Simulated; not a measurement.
Problem. The actinium ion Ac2+, configuration [Rn] 7p1 (not the ground configuration). All-electron calculation, Dirac Kohn-Sham, PBE, spin-unpolarised, spherical densities, finite nucleus; open shells fill j = l - 1/2 first; Fermi nuclear charge, rms radius 5.6697 fm. Program: a radial shooting solver on a logarithmic mesh with Libxc functionals. Some entries of the table are withheld. Estimate them.

orbital,occ.,eigenvalue (eV),<1/r> (bohr^-1)
1s1/2,2,-106772.0,(1)
2s1/2,2,-19704.07,29.03
2p1/2,2,-18995.23,29.00
2p3/2,4,-15745.77,21.93
3s1/2,2,-4923.935,10.60
3p1/2,2,-4598.552,(2)
3p3/2,4,-3856.606,(3)
3d3/2,4,-3329.263,(4)
3d5/2,6,-3176.165,(5)
4s1/2,2,-1234.405,4.534
4p1/2,2,-1088.683,4.426
4p3/2,4,-898.6361,3.785
4d3/2,4,-663.1717,3.600
4d5/2,6,-627.9308,3.464
4f5/2,6,(6),3.180
4f7/2,8,(7),3.129
5s1/2,2,-276.2758,1.980
5p1/2,2,-221.3438,(8)
5p3/2,4,-178.7203,(9)
5d3/2,4,-98.3798,1.403
5d5/2,6,-92.2040,1.353
6s1/2,2,-55.1079,0.8283
6p1/2,2,-39.7222,0.7321
6p3/2,4,-32.7719,0.6423
7p1/2,1,-11.5537,0.2913
7p3/2,0,-10.4098,0.2654

Solution. 
(1) 1s1/2 <1/r> (bohr^-1): 115.6
(2) 3p1/2 <1/r> (bohr^-1): 10.51
(3) 3p3/2 <1/r> (bohr^-1): 8.649
(4) 3d3/2 <1/r> (bohr^-1): 8.552
(5) 3d5/2 <1/r> (bohr^-1): 8.163
(6) 4f5/2 eigenvalue (eV): -319.4085
(7) 4f7/2 eigenvalue (eV): -310.5327
(8) 5p1/2 <1/r> (bohr^-1): 1.868
(9) 5p3/2 <1/r> (bohr^-1): 1.633

Run time: the calculation behind this took 0.21 s of wall time on one thread (processor not recorded).
